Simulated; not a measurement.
Reactions of `BOB[SiH2][AlH2]`.

Isolated molecules relaxed with PBE0-D4/def2-TZVP; ΔE leaves out vibrations. CBS: MP2 limit from def2 TZ/QZ plus the TZ coupled-cluster correction, frozen cores. This one scheme is used for every species, atoms too. Functionals use def2-TZVPP. B3LYP here is the variant with VWN-RPA as its local correlation; programs differ in this. No spin–orbit coupling; open shells (•) take unrestricted orbitals. Spin–orbit coupling would lower the free atoms: a little for Al, B, O, Si. Bonds to Ga are less sure, by a few kJ/mol each and by 10 to 20 or more in all where they break to atoms, as the def2 sets lack core-valence functions. Scalar relativity is left out up to krypton. One conformer a species, not always the lowest. Close contacts that the SMILES don't draw, and that count in the energies: H···Al 1.86 Å in `N[SiH2]B[CH2][AlH2]`.

```
                                                             reaction  CCSD(T)/CBS(def2) (kJ/mol)
                    `BOB[SiH2][AlH2]` + H–F → `BOBF` + `[AlH2][SiH3]`                        -166
                     `BOB[SiH2][AlH2]` → Al• + 2 B• + 7 H• + O• + Si•                        3928
`BOB[SiH2][AlH2]` + `[CH3][GaH2]` → `B[CH2][GaH2]` + `OB[SiH2][AlH2]`                           ?
                    `BOB[SiH2][AlH2]` + CH₄ → `CB[SiH2][AlH2]` + `BO`                         105
      `BOB[SiH2][AlH2]` + `CN[SiH3]` → `CN[SiH2][AlH2]` + `BOB[SiH3]`                          29
                    `BOB[SiH2][AlH2]` + NH₃ → `N[SiH2][AlH2]` + `BOB`                         -41
`BOB[SiH2][AlH2]` + `CB[SiH2]N` → `BOB[SiH3]` + `N[SiH2]B[CH2][AlH2]`                         -55
          `BOB[SiH2][AlH2]` + `CB(N)N` → `BNB(C)N` + `OB[SiH2][AlH2]`                           ?
              `BOB[SiH2][AlH2]` + SiH₄ → `BOB[SiH3]` + `[AlH2][SiH3]`                          16
    `BOB[SiH2][AlH2]` + `N[SiH2]S` → `N[SiH2][S][AlH2]` + `BOB[SiH3]`                           ?
```

Q: Fill in the missing values. (Best estimate.)

A: the program gave: `BOB[SiH2][AlH2]` + `[CH3][GaH2]` → `B[CH2][GaH2]` + `OB[SiH2][AlH2]`: +74.1 kJ/mol; `BOB[SiH2][AlH2]` + `CB(N)N` → `BNB(C)N` + `OB[SiH2][AlH2]`: -20.0 kJ/mol; `BOB[SiH2][AlH2]` + `N[SiH2]S` → `N[SiH2][S][AlH2]` + `BOB[SiH3]`: -115.5 kJ/mol.

Largest T1 diagnostic: 0.018, for Al•.

Wall-clock times of runs on species here (2 to 14 atoms): PBE0-D4/def2-TZVPP single point (23 runs), 0.15 to 5.5 s each on 2 to 4 threads; PBE0-D4/def2-TZVP relaxation (23 runs), 0.76 s to 3.4 min each on 2 to 4 threads; CCSD(T)/def2-TZVPP single point (23 runs), 0.25 s to 14 min each on 2 to 4 threads, plus one NVIDIA H100 GPU for one of the runs; PBE0-D4/def2-TZVP vibrational analysis (21 runs), 1.2 s to 4.4 min each on 2 to 4 threads. They ran on various AMD EPYC, Arm Neoverse and Intel Xeon processors (where recorded). Some hosts and some GPUs were shared, so the times are rough. The program was a development build.
